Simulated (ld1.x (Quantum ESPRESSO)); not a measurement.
# Ru (Z = 44) TM: all-electron and pseudo phase curves

ld1.x (Quantum ESPRESSO) 7.5 input, shortened:

```
&input
   title='Ru', zed=44., rel=0, dft='PBE', iswitch=3,
   config='[Kr] 4d7 5s1 5p0'
 /
 &inputp
   pseudotype=2, tm=.true., lloc=-1, rcloc=1.60,
   nlcc=.false.
 /
3
4S  1  0   2.00   0.00  1.45  1.45  0.0
4P  2  1   6.00   0.00  1.25  1.25  0.0
4D  3  2   7.00   0.00  2.05  2.05  0.0
 &test
   configts(1)='4s2 4p6 4d7 5s1 5p0'
 /
```

Occupied shells without a wave of their own: 5s. They enter only through the test configuration that unscreens the potential.

The phase is arctan(r·u′/u) with u = r·R(r), unwrapped; energies in Ry, scanned from -7 to 5 Ry. A pole is an energy at which the radial function vanishes at the test radius. The pseudo phase is shifted by a multiple of π to meet the all-electron one at the reference energy, and phase errors are pseudo minus all-electron; the curves can meet again beyond the range given. Levels narrower than the energy grid can be missing from the lists of poles.

```
channel  radius (bohr)  reference energy (Ry)  poles, all-electron  poles, pseudo  unbroken range about the reference energy with phases within 0.05 rad  phase error 1 Ry above the reference energy (rad)
      s           2.25                  -5.25          -5.15, 4.76    -5.15, 4.64                                                        the whole range                                             +0.000
      p           2.25                  -3.33                -3.12          -3.12                                                              below 1.0                                             +0.001
      d           2.25                  -0.41                 0.32           0.32                                                              below 3.3                                             +0.001
```

Phases in the p channel:

| E (Ry) | all-electron | pseudo |
| --- | --- | --- |
| -7.00 | 1.385 | 1.385 |
| -6.48 | 1.375 | 1.375 |
| -5.96 | 1.362 | 1.362 |
| -5.44 | 1.345 | 1.345 |
| -4.92 | 1.320 | 1.320 |
| -4.40 | 1.276 | 1.276 |
| -3.88 | 1.142 | 1.143 |
| -3.36 | -1.201 | -1.201 |
| -2.84 | -1.682 | -1.681 |
| -2.32 | -1.761 | -1.761 |
| -1.80 | -1.811 | -1.810 |
| -1.28 | -1.858 | -1.856 |
| -0.76 | -1.915 | -1.911 |
| -0.24 | -1.994 | -1.987 |
| 0.28 | -2.118 | -2.104 |
| 0.80 | -2.345 | -2.312 |
| 1.32 | -2.819 | -2.735 |
| 1.84 | -3.567 | -3.449 |
| 2.36 | -4.087 | -4.012 |
| 2.88 | -4.336 | -4.292 |
| 3.40 | -4.468 | -4.438 |
| 3.92 | -4.549 | -4.525 |
| 4.44 | -4.605 | -4.584 |
| 4.96 | -4.646 | -4.627 |

Cost: the run behind this took 1.1 s of wall time on one thread (processor not recorded).
